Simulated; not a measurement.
A set of 12 reactions (group exchange), with CCSD(T)/CBS values in kJ/mol:

| reaction | ΔE |
| --- | --- |
| `[OH][GeH2][C]#C[SiH](O)F` + `O[SiH3]` → `O[SiH2]C#[C][GeH2][OH]` + `O[SiH2]F` | -0.6 |
| `[Cl][SnH]([Cl])[SeH]` + SiH₄ → `[SiH3][SnH]([Cl])[Cl]` + H₂Se | 46.7 |
| `[AlH2][SiH2][SiH3]` + `C=C(F)C(F)F` → `C=C(F)[SiH2][AlH2]` + `FC(F)[SiH3]` | 27.7 |
| `CBBF` + `C[CH2][AlH2]` → `FBC[CH2][AlH2]` + `BC` | -31.8 |
| `CCCNC` + `CC` → `CCCCNC` + CH₄ | -10.1 |
| `C=C[SiH2]N[SiH](Cl)Cl` + `C=N` → `C=C[SiH2]C=N` + `N[SiH](Cl)Cl` | 74.6 |
| `[OH][GeH2][SiH3]` + `FCF` → `F[CH](F)[GeH2][SiH3]` + H₂O | 47.9 |
| `CC1=NC1C` + `CS[SiH3]` → `CCS[SiH3]` + `CC1=NC1` | 8.7 |
| `CO[Si]([SiH3])(Cl)Cl` + `F[SiH](F)F` → `F[Si](F)(F)[SiH3]` + `CO[SiH](Cl)Cl` | 10.2 |
| `OBO` + `NC(F)S` → `OBC(F)S` + `NO` | 318.4 |
| `CO[Si]([SiH3])(Cl)Cl` + `C[SiH2][TeH]` → `[SiH3]C[SiH2][TeH]` + `CO[SiH](Cl)Cl` | -4.6 |
| `O[SiH2]OCF` + `C=CCN[SiH3]` → `O[SiH2]N[SiH3]` + `C=CCOCF` | 30.4 |

Isolated molecules relaxed with PBE0-D4/def2-TZVP; ΔE leaves out vibrations. CBS: MP2 limit from def2 TZ/QZ plus the TZ coupled-cluster correction, frozen cores. This one scheme is used for every species. Functionals use def2-TZVPP. B3LYP here is the variant with VWN-RPA as its local correlation; programs differ in this. Elements past krypton have def2 core potentials. For Ge, Se, Sn, Te outer-core shells are correlated without core-valence functions, which leaves a few kJ/mol of doubt a bond. Scalar relativity is left out up to krypton. Each species was taken in one conformer, which may not be the lowest.

Q: Give the mean, mean absolute and largest difference (level minus CCSD(T)/CBS, kJ/mol) for: PBE-D4, PBE0-D4, B3LYP-D4, PBE, PBE0, HF/def2-TZVPP, MP2/def2-TZVPP, CCSD/def2-TZVPP, CCSD(T)/def2-TZVPP, MP2/def2-QZVPP, SCS-MP2/def2-QZVPP, HF/CBS(def2), MP2/CBS(def2), CCSD/CBS(def2). (Estimate.)

A: The calculation gave: 
| level | mean | mean absolute | largest |
| --- | --- | --- | --- |
| PBE-D4 | -0.9 | 6.2 | 15.3 |
| PBE0-D4 | 1.0 | 4.1 | 12.8 |
| B3LYP-D4 | 0.9 | 3.0 | 7.5 |
| PBE | -1.1 | 7.5 | -18.4 |
| PBE0 | 0.7 | 5.8 | 13.1 |
| HF/def2-TZVPP | 5.7 | 7.0 | 28.8 |
| MP2/def2-TZVPP | 1.5 | 4.1 | 13.2 |
| CCSD/def2-TZVPP | 1.1 | 2.0 | 7.1 |
| CCSD(T)/def2-TZVPP | 0.5 | 1.6 | 5.6 |
| MP2/def2-QZVPP | 1.2 | 4.4 | 14.1 |
| SCS-MP2/def2-QZVPP | 1.1 | 3.4 | 10.3 |
| HF/CBS(def2) | 5.7 | 7.2 | 30.0 |
| MP2/CBS(def2) | 1.0 | 4.4 | 14.2 |
| CCSD/CBS(def2) | 0.6 | 1.1 | 3.0 |

The largest T1 diagnostic in the set is 0.013, for `[AlH2][SiH2][SiH3]` (customary mark 0.02).

CCSD(T)/CBS is a level of theory with its own doubt, and the functionals carry their triple-zeta basis error, so these figures describe this set and don't rank the functionals.

Wall times of runs on species here (3 to 19 atoms): PBE-D4/def2-TZVPP single point (46 runs), 0.25 to 15 s each on 2 to 4 threads, plus one NVIDIA H100 GPU for 4 of the runs; B3LYP-D4/def2-TZVPP single point (46 runs), 0.25 to 32 s each on 2 to 4 threads, plus one NVIDIA H100 GPU for 4 of the runs; PBE0-D4/def2-TZVP relaxation (46 runs), 0.8 s to 2.8 min each on 2 to 4 threads, plus one NVIDIA H100 GPU for 6 of the runs; PBE0-D4/def2-TZVP vibrational analysis (31 runs), 0.8 s to 6.6 min each on 2 to 4 threads. They ran on various AMD EPYC, Arm Neoverse and Intel Xeon processors (where recorded). Some hosts and some GPUs were shared, so the times are rough. The program was a development build.
